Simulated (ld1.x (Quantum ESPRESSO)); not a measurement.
## Building the TM semilocal potential for astatine (At) (PBE, scalar-relativistic).

ld1.x (Quantum ESPRESSO) 7.5 was run on this input:

```
&input
   title='At', zed=85., rel=1, dft='PBE', iswitch=3,
   config='[Xe] 4f14 5d10 6s1 6p6',
   nld=2, rlderiv=1.95, eminld=-3.0, emaxld=5.0, deld=0.02
 /
 &inputp
   pseudotype=1, tm=.true., lloc=0,
   nlcc=.false.,
   file_pseudopw='At.pp', file_wfcaegen='ae.wfc', file_wfcncgen='nc.wfc'
 /
2
6P  2  1   6.00   0.00  1.80  1.80  0.0
6S  1  0   1.00   0.00  1.35  1.35  0.0
 &test
   configts(1)='6s1 6p6'
 /
```

Command:

```bash
ld1.x < At.in > At.out
```

Resulting log (shortened: banner, matrices, multipoles, cross overlaps and the repeated all-electron block are left out):

```
Program LD1 v.7.5
     --------------------------- All-electron run ----------------------------

     At
     scalar relativistic calculation

     atomic number is 85.00
     dft =PBE   lsd =0 sic =0 latt =0  beta=0.20 tr2=1.0E-14
     Exchange-correlation= PBE
                           (   1   4   3   4   0   0   0)
     mesh =1285 r(mesh) = 100.21809 a.u. xmin = -7.00 dx = 0.01250
     1 Ry =  13.60569312 eV, c = 137.03599908

     n l     nl                  e(Ry)          e(Ha)          e(eV)
     1 0     1S 1( 2.00)     -7051.9418     -3525.9709    -95946.5566
     2 0     2S 1( 2.00)     -1278.5245      -639.2623    -17395.2125
     2 1     2P 1( 6.00)     -1086.9835      -543.4918    -14789.1642
     3 0     3S 1( 2.00)      -312.0403      -156.0201     -4245.5242
     3 1     3P 1( 6.00)      -257.7205      -128.8603     -3506.4664
     4 0     4S 1( 2.00)       -73.5925       -36.7963     -1001.2776
     4 1     4P 1( 6.00)       -55.8102       -27.9051      -759.3362
     3 2     3D 1(10.00)      -204.9648      -102.4824     -2788.6878
     5 0     5S 1( 2.00)       -13.8334        -6.9167      -188.2136
     5 1     5P 1( 6.00)        -8.7091        -4.3546      -118.4934
     4 2     4D 1(10.00)       -36.0441       -18.0220      -490.4047
     4 3     4F 1(14.00)       -14.4210        -7.2105      -196.2079
     5 2     5D 1(10.00)        -3.0257        -1.5128       -41.1667
     6 0     6S 1( 1.00)        -1.4931        -0.7465       -20.3141
     6 1     6P 1( 6.00)        -0.5358        -0.2679        -7.2894

     final scf error:  7.6E-16 reached in  26 iterations

     Etot =  -45734.915100 Ry,  -22867.457550 Ha, -622255.219860 eV

     Ekin =   52287.026655 Ry,   26143.513328 Ha,  711401.238988 eV
     Encl = -114626.678887 Ry,  -57313.339444 Ha,-1559575.416649 eV
     Eh   =   17426.856915 Ry,    8713.428457 Ha,  237104.467281 eV
     Exc  =    -822.119783 Ry,    -411.059892 Ha,  -11185.509481 eV

     normalization and overlap integrals

     s(1S/1S) =  1.000000  <r> =   0.0153  <r2> =    0.0003  r(max) =   0.0093
     s(2S/2S) =  1.000000  <r> =   0.0643  <r2> =    0.0049  r(max) =   0.0541
     s(2P/2P) =  1.000000  <r> =   0.0588  <r2> =    0.0042  r(max) =   0.0454
     s(3S/3S) =  1.000000  <r> =   0.1659  <r2> =    0.0315  r(max) =   0.1526
     s(3P/3P) =  1.000000  <r> =   0.1685  <r2> =    0.0329  r(max) =   0.1545
     s(4S/4S) =  1.000000  <r> =   0.3632  <r2> =    0.1488  r(max) =   0.3438
     s(4P/4P) =  1.000000  <r> =   0.3884  <r2> =    0.1713  r(max) =   0.3614
     s(3D/3D) =  1.000000  <r> =   0.1528  <r2> =    0.0273  r(max) =   0.1265
     s(5S/5S) =  1.000000  <r> =   0.7884  <r2> =    0.6953  r(max) =   0.7370
     s(5P/5P) =  1.000000  <r> =   0.8945  <r2> =    0.8999  r(max) =   0.8248
     s(4D/4D) =  1.000000  <r> =   0.4064  <r2> =    0.1903  r(max) =   0.3706
     s(4F/4F) =  1.000000  <r> =   0.4177  <r2> =    0.2071  r(max) =   0.3270
     s(5D/5D) =  1.000000  <r> =   1.1191  <r2> =    1.4371  r(max) =   0.9582
     s(6S/6S) =  1.000000  <r> =   1.9363  <r2> =    4.2231  r(max) =   1.7029
     s(6P/6P) =  1.000000  <r> =   2.5803  <r2> =    7.6368  r(max) =   2.1594

     ------------------------ End of All-electron run ------------------------

     --------------------- Generating NC pseudopotential ---------------------

      Generating local pot.: lloc=0, matching radius rcloc =   1.3500

      Wfc   6P  rcut= 1.790  Using Troullier-Martins method

     ------------------- End of pseudopotential generation -------------------

     Computing logarithmic derivative in   1.94181
     Computing logarithmic derivative in   1.94181
     Computing the partial wave expansion
       no projector for channel:   0
     R is outside the sphere for l=    1 j= 0.00

     ---------------------- Testing the pseudopotential ----------------------

     At
     scalar relativistic calculation

     atomic number is 85.00   valence charge is  7.00
     dft =PBE   lsd =0 sic =0 latt =0  beta=0.20 tr2=1.0E-14
     mesh =1285 r(mesh) = 100.21809 xmin = -7.00 dx = 0.01250

     n l     nl             e AE (Ry)        e PS (Ry)    De AE-PS (Ry)
     1 0     6S   1( 1.00)       -1.49306       -1.49304       -0.00002
     2 1     6P   1( 6.00)       -0.53576       -0.53575       -0.00001

     eps = 6.1E-15  iter = 23

     Etot =  -45734.915100 Ry,  -22867.457550 Ha, -622255.219860 eV
     Etotps =   -21.258958 Ry,     -10.629479 Ha,    -289.242860 eV

     Ekin =       6.951103 Ry,       3.475551 Ha,      94.574572 eV
     Encl =     -41.875626 Ry,     -20.937813 Ha,    -569.746913 eV
     Ehrt =      17.750225 Ry,       8.875113 Ha,     241.504121 eV
     Ecxc =      -4.084661 Ry,      -2.042330 Ha,     -55.574639 eV

     ---------------------- End of pseudopotential test ----------------------
```

Generation and configuration tests took about 6.2 s on one core of a shared server CPU.
